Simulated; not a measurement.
A set of 12 reactions (redistribution), with CCSD(T)/CBS values in kJ/mol:

```csv
reaction,ΔE
`F[SiH2]S[SiH2]Cl` + `[CH3][Al]([CH3])[CH2]O` → `C[SiH2]S[SiH2]Cl` + `[CH3][Al]([F])[CH2]O`,-63.8
`C[SiH2][O][GaH2]` + `O[SiH2]O[Si](O)(O)O` → `C[SiH2]O[SiH2]O` + `O[Si](O)(O)[O][GaH2]`,-10.0
`C=CBCI` + `O[SiH]([SiH3])[SiH3]` → `BCI` + `C=C[Si](O)([SiH3])[SiH3]`,12.7
`C[O][Ga]([NH2])[Cl]` + `C[SiH](F)[SeH]` → `C[O][Ga]([CH3])[Cl]` + `N[SiH](F)[SeH]`,-16.2
`F[SiH2]S[SiH2]Cl` + `C[SiH2]C(=N)N` → `N=C(N)[SiH2]Cl` + `C[SiH2]S[SiH2]F`,-8.7
`N[SiH2]N1C[SiH2]1` + `N[CH]([AlH2])[SiH3]` → `N[SiH2]C(N)[SiH3]` + `[AlH2][N]1C[SiH2]1`,-34.4
`C[N](C)[In]([Cl])[N](C)C` + `[F][Ga]([SH])[Br]` → `C[N](C)[In]([SH])[Cl]` + `C[N](C)[Ga]([F])[Br]`,-45.3
`C[Si](F)(P)Cl` + `[BH2][GeH2][CH3]` → `C[Si](C)(F)P` + `[BH2][GeH2][Cl]`,14.6
`F[SiH2]S[SiH2]Cl` + `COCBCl` → `CO[SiH2]S[SiH2]F` + `ClBCCl`,-25.5
`C[SiH](Cl)[SeH]` + `[F][SnH]([SH])[Cl]` → `C[SiH](S)[SeH]` + `[F][SnH]([Cl])[Cl]`,19.0
`C[Se][AlH][Br]` + `C[O][Ge]([CH3])([NH2])[Cl]` → `C[O][Ge]([CH3])([Cl])[Se]C` + `[NH2][AlH][Br]`,-25.4
`[BH2][Ga]([CH3])[BH]O` + `C[Si](C)(F)P` → `[CH3][Ga]([PH2])[BH]O` + `B[Si](C)(C)F`,-22.2
```

Gas-phase electronic energies from the program, PBE0-D4/def2-TZVP geometries. CCSD(T)/CBS adds triple-zeta CCSD(T) − MP2 to the extrapolated MP2 energy (def2 sets, frozen cores). Functionals use def2-TZVPP. B3LYP here is the variant with VWN-RPA as its local correlation; programs differ in this. def2 core potentials past Kr. For Br, Ga, Ge, I, In, Se, Sn outer-core shells are correlated without core-valence functions, which leaves a few kJ/mol of doubt a bond. Scalar relativity is left out up to krypton. One conformer a species, not always the lowest. Close contacts that the SMILES don't draw, and that count in the energies: Ga···O 2.20 Å in `O[Si](O)(O)[O][GaH2]`; I···B 2.67 Å in `C=CBCI`; I···B 2.50 Å in `BCI`.

Problem. Give the mean, mean absolute and largest difference (level minus CCSD(T)/CBS, kJ/mol) for: r2SCAN-D4, PBE0-D4, B3LYP-D4, B2PLYP, PBE, r2SCAN, B3LYP, HF/def2-TZVPP, SCS-MP2/def2-TZVPP, HF/def2-QZVPP, MP2/def2-QZVPP, SCS-MP2/def2-QZVPP, HF/CBS(def2), MP2/CBS(def2). (Best estimate.)

Solution. Computed: 
```
             level  mean  mean absolute  largest
         r2SCAN-D4  -0.7            1.6      4.0
           PBE0-D4  -0.1            1.8      7.4
          B3LYP-D4  -1.2            2.9      8.0
            B2PLYP  -0.7            2.4     -4.9
               PBE   0.6            1.7      8.9
            r2SCAN  -0.5            1.6      4.7
             B3LYP  -0.1            3.6      7.9
     HF/def2-TZVPP   0.4            7.1     14.3
SCS-MP2/def2-TZVPP  -1.1            2.0     -4.3
     HF/def2-QZVPP   0.5            7.3     14.4
    MP2/def2-QZVPP  -0.9            1.6     -3.4
SCS-MP2/def2-QZVPP  -0.7            1.5     -3.1
      HF/CBS(def2)   0.5            7.3     14.4
     MP2/CBS(def2)  -0.7            1.5     -3.5
```

The largest T1 diagnostic in the set is 0.014, for `[BH2][Ga]([CH3])[BH]O` (customary mark 0.02).

CCSD(T)/CBS is a level of theory with its own doubt, and the functionals carry their triple-zeta basis error, so these figures describe this set and don't rank the functionals.

Wall times of runs on species here (5 to 20 atoms): PBE0-D4/def2-TZVPP single point (45 runs), 1.5 to 14 s each on 2 to 4 threads, plus one NVIDIA H100 GPU for 10 of the runs; B3LYP-D4/def2-TZVPP single point (45 runs), 2.2 to 23 s each on 2 to 4 threads, plus one NVIDIA H100 GPU for 10 of the runs; r2SCAN-D4/def2-TZVPP single point (45 runs), 1.9 to 15 s each on 2 to 4 threads, plus one NVIDIA H100 GPU for 10 of the runs; PBE0-D4/def2-TZVP relaxation (45 runs), 13 s to 2.2 min each on 2 to 4 threads, plus one NVIDIA H100 GPU for 12 of the runs; CCSD(T)/def2-TZVPP single point (45 runs), 2.9 s to 5.3 min each on 2 to 4 threads, plus one NVIDIA H100 GPU for 13 of the runs; PBE0-D4/def2-TZVP vibrational analysis (31 runs), 64 s to 20 min each on 2 to 4 threads, plus one NVIDIA H100 GPU for 5 of the runs. They ran on various AMD EPYC, Arm Neoverse and Intel Xeon processors (where recorded). Some hosts and some GPUs were shared with other jobs. The program was a development build.
